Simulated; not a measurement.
Reactions of CH$_{7}$ClGeO$_{2}$Si (`[OH][GeH2][CH2][SiH](O)Cl`).

Gas-phase electronic energies from the program, PBE0-D4/def2-TZVP geometries. CCSD(T)/CBS adds triple-zeta CCSD(T) − MP2 to the extrapolated MP2 energy (def2 sets, frozen cores). This one scheme is used for every species. No spin–orbit coupling; open shells (•) take unrestricted orbitals. For Ge outer-core shells are correlated without core-valence functions, which leaves a few kJ/mol of doubt a bond. Scalar relativity is left out up to krypton. One conformer a species, not always the lowest.

(1) Order these by ΔE at CCSD(T)/CBS, lowest first. (Best estimate.)
A. `[OH][GeH2][CH2][SiH](O)Cl` + `N[SiH](O)Cl` → `[OH][GeH2][NH][SiH](O)Cl` + `C[SiH](O)Cl`
B. `[OH][GeH2][CH2][SiH](O)Cl` → `[OH][GeH2][CH2]Cl` + `O[SiH]`
C. `[OH][GeH2][CH2][SiH](O)Cl` → `[CH2]` (triplet) + `[OH][GeH2][SiH](O)Cl`
D. `[OH][GeH2][CH2][SiH](O)Cl` → `[CH2][GeH2][OH]`• + `O[SiH]Cl`•
E. `[OH][GeH2][CH2][SiH](O)Cl` + H₂S → `[OH][GeH2][SH]` + `C[SiH](O)Cl`

Largest T1 diagnostic: 0.016, for `O[SiH]`.

Results:

(1) E (-40.1 kJ/mol), A (-22.7 kJ/mol), B (+399.8 kJ/mol), D (+429.4 kJ/mol), C (+494.6 kJ/mol).

Wall-clock times of runs on species here: PBE0-D4/def2-TZVP vibrational analysis (10 runs), 1.9 s to 2.5 min each. They ran on 2 to 4 threads of various AMD EPYC and Arm Neoverse processors (where recorded). Some shared hosts; development build.
